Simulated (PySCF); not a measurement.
# Np⁷⁶⁺: ionisation energy

Np⁷⁶⁺ [Ne] 3s2 3p5 (2P) → Np⁷⁷⁺ [Ne] 3s2 3p4 (3P), as a difference of total energies. Computed with PySCF 2.14 in an even-tempered Gaussian basis (16 s from 26 bohr⁻², ratio 2.5; 13 p from 34 bohr⁻², ratio 2.5; 4 d from 130 bohr⁻², ratio 2.7; 4 f from 200 bohr⁻², ratio 2.7), with the spin-free X2C one-electron Hamiltonian (Gaussian nucleus). Correlated levels: outer shells: 1s2 frozen; virtual orbitals above 40 to 60 times the deepest correlated orbital energy dropped. The calculations carry no spin-orbit coupling.

```csv
method,ionisation energy (eV)
UHF,10449.6
LDA,10450.7
PBE,10452.5
PBE0,10452.4
r2SCAN,10453.4
TPSS,10452.9
r2SCANh,10453.2
MP2 (outer shells),10451.1
SCS-MP2 (outer shells),10451.0
```

Spin-orbit coupling is strong in these open shells (close to jj coupling). The scalar numbers leave it out and a first-order estimate fails, so it can dominate the gap to the real levels.

Breit and QED terms and the two-electron picture change are absent.

For comparison: 10130 ± 110 eV (theoretical estimate listed by NIST; NIST Atomic Spectra Database, ionization energies).
